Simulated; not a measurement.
Reactions of AlF3H2Si (`F[Si](F)(F)[AlH2]`).

Computed with an electronic-structure code on PBE0-D4/def2-TZVP structures; ΔE is electronic, products minus reactants. CCSD(T)/CBS is the MP2 limit (def2-TZVPP, def2-QZVPP) plus CCSD(T) − MP2 in def2-TZVPP, frozen cores. This one scheme is used for every species. Double bonds are as drawn, so ΔE can hold a change between cis and trans. Functionals use def2-TZVPP. For Se outer-core shells are correlated without core-valence functions, which leaves a few kJ/mol of doubt a bond. Scalar relativity is left out up to krypton. One conformer a species, not always the lowest.

| reaction | ωB97X-V (eV) | MP2/CBS(def2) (eV) | PBE-D4 (eV) |
| --- | --- | --- | --- |
| `F[Si](F)(F)[AlH2]` + CH₃SH → `CS[Si](F)(F)F` + `[AlH3]` | -0.64 | -0.75 | -0.55 |
| `F[Si](F)(F)[AlH2]` + `O[SiH](O)O` → `O[SiH](O)O[Si](F)(F)F` + `[AlH3]` | -1.39 | -1.50 | -1.13 |
| `F[Si](F)(F)[AlH2]` + `C/C=C/N` → `C/C=C\[NH][AlH2]` + `F[SiH](F)F` | -1.13 | -1.35 | -1.01 |
| `F[Si](F)(F)[AlH2]` + `O/C=N/[SiH3]` → `[AlH2][O]/C=N\[SiH3]` + `F[SiH](F)F` | -1.27 | -1.45 | -1.08 |
| `F[Si](F)(F)[AlH2]` + `NCF` → `FC[NH][AlH2]` + `F[SiH](F)F` | -1.01 | -1.19 | -0.86 |
| `F[Si](F)(F)[AlH2]` + `O[SiH](O)[SiH3]` → `O[SiH]([SiH3])[O][AlH2]` + `F[SiH](F)F` | -1.74 | -1.92 | -1.51 |
| `F[Si](F)(F)[AlH2]` + H₂Se → `F[Si](F)(F)[SeH]` + `[AlH3]` | -0.58 | -0.73 | -0.50 |
| `F[Si](F)(F)[AlH2]` + `OC[SiH](F)F` → `F[SiH](F)C[O][AlH2]` + `F[SiH](F)F` | -1.53 | -1.71 | -1.34 |

(1) Give the CCSD(T)/CBS values in the same order. (Estimate.)

Largest T1 diagnostic: 0.015, for `[AlH2][O]/C=N\[SiH3]`.

Answers

(1) The program gave: -0.65, -1.45, -1.22, -1.36, -1.09, -1.81, -0.62, -1.59 eV.

Wall times of runs on species here (3 to 13 atoms): PBE-D4/def2-TZVPP single point (19 runs), 0.4 to 4.9 s each on 2 to 4 threads, plus one NVIDIA H100 GPU for one of the runs; PBE0-D4/def2-TZVP vibrational analysis (15 runs), 4.5 s to 3.4 min each on 2 to 4 threads, plus one NVIDIA H100 GPU for 2 of the runs. They ran on various AMD EPYC, Arm Neoverse and Intel Xeon processors (where recorded). Some hosts and some GPUs were shared with other jobs. The program was a development build.
